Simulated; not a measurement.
Species: Bh I. Configuration: [Rn] 5f14 6d6 7s1 (not the ground configuration). Method: scalar-relativistic Kohn-Sham, PBE, spin-unpolarised, spherical densities, finite nucleus; Fermi nuclear charge, rms radius 5.97 fm (estimated from 0.836 A^(1/3) + 0.57 fm); computed with a radial shooting solver on a logarithmic mesh with Libxc functionals.

Normalised radial functions P(r) = r R(r), r in bohr:

r,5p,6p,7s
0.0005508,0.0044,0.0018,0.0281
0.0007524,0.0071,0.0029,0.0334
0.001028,0.0115,0.0048,0.0391
0.001416,0.0187,0.0077,0.0451
0.001934,0.0300,0.0124,0.0505
0.002663,0.0485,0.0200,0.0546
0.003638,0.0764,0.0316,0.0557
0.004971,0.1187,0.0491,0.0517
0.006845,0.1818,0.0751,0.0397
0.009352,0.2652,0.1096,0.0182
0.01278,0.3657,0.1511,-0.0132
0.01759,0.4635,0.1913,-0.0500
0.02404,0.5025,0.2070,-0.0766
0.03284,0.4064,0.1666,-0.0725
0.04522,0.0975,0.0380,-0.0192
0.06178,-0.3567,-0.1497,0.0647
0.08508,-0.6785,-0.2789,0.1110
0.1162,-0.4292,-0.1673,0.0387
0.1588,0.3936,0.1770,-0.1086
0.2187,0.9644,0.3853,-0.1307
0.2987,0.3137,0.0570,0.0686
0.4081,-1.0453,-0.4789,0.2106
0.562,-1.6079,-0.3965,-0.0002
0.7678,-1.0257,0.3708,-0.2951
1.049,-0.3343,0.9795,-0.2205
1.445,-0.0507,0.9238,0.2150
1.973,-0.0034,0.5049,0.5895
2.718,-0.0001,0.1641,0.6572
3.713,0.0000,0.0316,0.4678
5.072,0.0000,0.0030,0.2255
6.985,0.0000,0.0001,0.0683
9.543,0.0000,0.0000,0.0121

5p: eigenvalue -389.32 eV, 3 radial nodes at r = 0.0486, 0.139, 0.322 bohr, <r> = 0.570 bohr, 90 % of the charge inside 0.807 bohr. 6p: eigenvalue -42.642 eV, 4 radial nodes at r = 0.0484, 0.137, 0.308, 0.670 bohr, <r> = 1.33 bohr, 90 % of the charge inside 1.92 bohr. 7s: eigenvalue -6.897 eV, 6 radial nodes at r = 0.0113, 0.0488, 0.126, 0.274, 0.562, 1.25 bohr, <r> = 2.93 bohr, 90 % of the charge inside 4.34 bohr.

The run behind this took 0.25 s (wall time) on one thread (processor not recorded).
